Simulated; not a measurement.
Q: Species: Po68+. Configuration: [Ne] 3s2 3p4 (the NIST ground configuration). All-electron calculation, scalar-relativistic Kohn-Sham, exchange-only LDA, spin-polarised, spherical densities, point nucleus; open shells are filled with parallel spins first (spin-orbit coupling, left out, can overturn this in heavy ions). Program: a radial shooting solver on a logarithmic mesh with Libxc functionals. Some entries of the table are withheld. Estimate them.

orbital  occ.  eigenvalue (Ry)  r(max) (bohr)
1s up       1        -7277.861       0.009477
1s down     1        -7277.149       0.009477
2s up       1        -1648.082        0.05501
2s down     1        -1647.488        0.05501
2p up       3        -1468.649        0.04594
2p down     3        -1467.915        0.04595
3s up       1        -656.8562         0.1493
3s down     1        -655.0952         0.1492
3p up       3              (1)         0.1480
3p down     1              (2)         0.1480
3d up       0        -564.2705         0.1180
3d down     0        -562.7203         0.1178
4s up       0              (3)         0.2978
4s down     0              (4)         0.2982

A: 
(1) 3p up eigenvalue (Ry): -604.6923
(2) 3p down eigenvalue (Ry): -602.9319
(3) 4s up eigenvalue (Ry): -346.9330
(4) 4s down eigenvalue (Ry): -346.2040

Run time: the calculation behind this took 0.13 s of wall time on one thread (processor not recorded).
